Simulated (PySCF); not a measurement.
C3H6O, charge +1, doublet, at a GFN2-xTB geometry (a state made from the parent by changing its charge; the spin is typed, not shown lowest). Base run: B3LYP/6-31G* in PySCF.

The PySCF input:
```python
from pyscf import gto, scf, dft, solvent

mol = gto.Mole()
mol.atom = '''
    C    -1.18798134   -0.16440663   -0.70642776
    C    -0.01211599    0.00068219    0.24235968
    C     1.25255889    0.16077059   -0.58533617
    O    -0.07067121    0.00397915    1.41365717
    H    -1.27960730   -1.23722056   -0.90299999
    H    -1.05525499    0.36121295   -1.64919135
    H    -2.07699595    0.19354086   -0.17914396
    H     2.08445267   -0.19396071    0.02998491
    H     1.21437183   -0.37017204   -1.53367002
    H     1.36363402    1.23248944   -0.77781142
'''
mol.basis = '6-31g*'
mol.charge = 1
mol.spin = 1
mol.verbose = 3
mol.build()

mf = dft.UKS(mol)
mf.xc = 'b3lyp'
mf.kernel()
```

Each row names what was changed in the base input (with any setting that the change needs).

```tsv
change	ΔE vs base (kJ/mol)
base	0.00
model = IEF-PCM; solvent = toluene	-152.9
model = IEF-PCM; solvent = n-hexane; lebedev_order = 11	-123.3
model = IEF-PCM; solvent = n-hexane; vdw_scale = 1.4	-108.7
model = IEF-PCM; solvent = n-hexane; vdw_scale = 1.0	-147.0
model = IEF-PCM; solvent = methanol	-258.0
model = IEF-PCM; solvent = n-hexane; r_probe = 0.5	-100.6
model = C-PCM; solvent = n-hexane	-124.4
model = IEF-PCM; solvent = chloroform	-208.9
model = SS(V)PE; solvent = n-hexane	-119.9
model = IEF-PCM; solvent = water	-262.8
model = IEF-PCM; solvent = n-hexane; lebedev_order = 41	-123.4
```

The base is the gas phase, so ΔE is the electrostatic part of solvation at a fixed geometry, without cavity and dispersion terms.

Open shells are given as the SCF converged; they aren't shown to be the lowest states, and a large step between rows can be another state.
